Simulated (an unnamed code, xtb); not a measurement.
PBE against B3LYP (VWN5) for CH6Si2, multiplicity 1. Each level is taken at its own relaxed geometries (xtb for GFN2-xTB; the unnamed code for the rest; where no basis is named, def2-TZVP; correlated levels with the program's default frozen cores; DFT functionals carry a dispersion term only where D3 is named).

The structure compared is the lowest at B3LYP (VWN5) among those that both levels reach and that pass the checks made (modes over 15 cm⁻¹, clear bonding, no singlet with degenerate open orbitals and, where defined, T1 under 0.022 for singlets or 0.03 for open shells and <S²> within 0.1 of the pure value). Its geometry at PBE:

```xyz
9

Si    -1.1380    -0.5290     0.0335
Si     1.1248    -0.5570     0.0209
C      0.0120     0.9942    -0.0498
H     -1.9202    -0.6973     1.2921
H     -1.9356    -0.8214    -1.1923
H      1.9166    -0.7447     1.2707
H      1.9012    -0.8689    -1.2137
H      0.0250     1.6571     0.8216
H      0.0139     1.5669    -0.9830
```
Charge 0, spin multiplicity 1.

| quantity | GFN2-xTB | PBE | B3LYP (VWN5) | MP2 |
|---|---|---|---|---|
| [SiH2]=C[SiH3] (Cs) above C1[SiH2][SiH2]1 (C2v) (kcal/mol) | -9.7 | 10.1 | … | - |
| C[SiH]=[SiH2] (C1) above C1[SiH2][SiH2]1 (C2v) (kcal/mol) | 0.4 | 5.7 | … | - |
| C=[SiH][SiH3] (Cs) above C1[SiH2][SiH2]1 (C2v) (kcal/mol) | -2.2 | 10.0 | … | - |
| mean C–H bond (Å) | 1.083 | 1.095 | … | 1.088 |
| mean C–Si bond (Å) | 1.922 | 1.910 | … | 1.903 |
| mean Si–H bond (Å) | 1.461 | 1.491 | … | 1.474 |
| mean Si–Si bond (Å) | 2.284 | 2.263 | … | 2.254 |
| highest mode (cm⁻¹) | 3045 | 3111 | … | 3210 |
| harmonic zero-point energy (kcal/mol) | 35.86 | 35.72 | 36.88 | 37.53 |

### Question
Estimate the withheld B3LYP (VWN5) values from the levels shown.

### Answer

- [SiH2]=C[SiH3] (Cs) above C1[SiH2][SiH2]1 (C2v) (kcal/mol), B3LYP (VWN5): 5.0
- C[SiH]=[SiH2] (C1) above C1[SiH2][SiH2]1 (C2v) (kcal/mol), B3LYP (VWN5): 5.7
- C=[SiH][SiH3] (Cs) above C1[SiH2][SiH2]1 (C2v) (kcal/mol), B3LYP (VWN5): 7.3
- mean C–H bond (Å), B3LYP (VWN5): 1.087
- mean C–Si bond (Å), B3LYP (VWN5): 1.904
- mean Si–H bond (Å), B3LYP (VWN5): 1.478
- mean Si–Si bond (Å), B3LYP (VWN5): 2.258
- highest mode (cm⁻¹), B3LYP (VWN5): 3159

PBE − B3LYP (VWN5): [SiH2]=C[SiH3] (Cs) above C1[SiH2][SiH2]1 (C2v) (kcal/mol) +5.1; C[SiH]=[SiH2] (C1) above C1[SiH2][SiH2]1 (C2v) (kcal/mol) 0.0; C=[SiH][SiH3] (Cs) above C1[SiH2][SiH2]1 (C2v) (kcal/mol) +2.8; mean C–H bond (Å) +0.008; mean C–Si bond (Å) +0.006; mean Si–H bond (Å) +0.013; mean Si–Si bond (Å) +0.005; highest mode (cm⁻¹) -48; harmonic zero-point energy (kcal/mol) -1.16.

A dash: that level gave no like point that passes the checks.

From some starts the two end differently, for example:
- [SiH3][C][SiH3]: PBE gives [SiH2]=C[SiH3] (Cs minimum, after following an imaginary mode); B3LYP (VWN5) gives same bonds (Cs minimum, +71.5 kcal/mol above the structure compared). B3LYP (VWN5) reaches the first structure from another start.

Energy differences are electronic, without zero-point terms. The ab initio and DFT runs are restricted. MP2 started from a stationary point reached with B3LYP (VWN5)/def2-TZVP. Only some starts were tried; other isomers or loose complexes may lie lower. Modes are matched by rank, not by symmetry. 

B3LYP (VWN5) is itself an approximate functional, so these are differences between two approximations. Differences are taken before rounding.
Bonds are judged by distance (1.2 times the sum of covalent radii, 1.32 for bridging hydrogen, 1.5 where pieces are held stiffly; atoms across a flat four-ring of two O, N, S or halogen bridges, and doubly bridged s-block atoms, are not joined).
